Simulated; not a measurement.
`OC(=S)[SeH]` + PH₃ → `P[SeH]` + `OC=S`  (ligand exchange at the Se–C bond)

Isolated molecules relaxed with PBE0-D4/def2-TZVP; ΔE leaves out vibrations. CBS: MP2 limit from def2 TZ/QZ plus the TZ coupled-cluster correction, frozen cores. This one scheme is used for every species. For Se outer-core shells are correlated without core-valence functions, which leaves a few kJ/mol of doubt a bond. Scalar relativity is left out up to krypton. Each species was taken in one conformer, which may not be the lowest.

`OC(=S)[SeH]`:

Cartesian coordinates in Å:
```
O 0.617 0.850 -0.212
C -0.011 -0.317 -0.309
S 0.105 -1.337 -1.566
Se -1.085 -0.696 1.196
H 1.138 0.954 -1.025
H -0.765 0.547 1.916
```

PH₃:

Z-matrix (Å, degrees):
```
P
H 1 1.420
H 1 1.420 2 93.1
H 1 1.420 2 93.1 3 93.3
```

`P[SeH]`:

Z-matrix (Å, degrees):
```
P
Se 1 2.263
H 1 1.419 2 96.7
H 1 1.419 2 96.7 3 -93.8
H 2 1.468 1 92.8 3 -133.1
```

`OC=S`:

Cartesian coordinates in Å:
```
O 0.068 -0.493 0.875
C 0.128 0.179 -0.273
S 1.486 0.769 -0.893
H -0.843 -0.754 1.058
H -0.840 0.299 -0.767
```

```json
{"species": "`OC(=S)[SeH]`", "MP2/def2-SVP energy (Eh)": "-2911.41665"}
{"species": "PH₃", "MP2/def2-SVP energy (Eh)": "-342.49653"}
{"species": "`P[SeH]`", "MP2/def2-SVP energy (Eh)": "-2742.28632"}
{"species": "`OC=S`", "MP2/def2-SVP energy (Eh)": "-511.62930"}
```

(1) Work out ΔE.

Largest T1 diagnostic among the species: 0.018.

## Answers

(1) ΔE = (-2742.28632) + (-511.62930) − (-2911.41665) − (-342.49653) = -0.00244 Eh = -6.4 kJ/mol. CCSD(T)/CBS gives -22.7 kJ/mol.

From PBE to PBE0 (25 % exact exchange), in def2-TZVPP and without D4, ΔE moves by −3.9 kJ/mol. At CCSD(T), def2-SVP lies +11.4 kJ/mol from the extrapolated value and def2-TZVPP +5.4 kJ/mol. In def2-TZVPP, CCSD(T) changes the Hartree–Fock value by +16.4 kJ/mol (the triples alone add +3.5 kJ/mol) and MP2 changes it by +21.3 kJ/mol.

Wall times of runs on species here (4 to 6 atoms): CCSD(T)/def2-SVP single point (4 runs), 0.2 to 4.6 s each; PBE0-D4/def2-TZVPP single point (4 runs), 0.65 to 3.6 s each; CCSD(T)/def2-TZVPP single point (4 runs), 1 to 84 s each; PBE0-D4/def2-TZVP relaxation (4 runs), 2.5 to 33 s each; PBE0-D4/def2-TZVP vibrational analysis (4 runs), 8.5 s to 1.8 min each. They ran on 2 threads of Arm Neoverse V1 or Intel Xeon Platinum 8259CL (where recorded). Some hosts were shared, and the program was a development build.
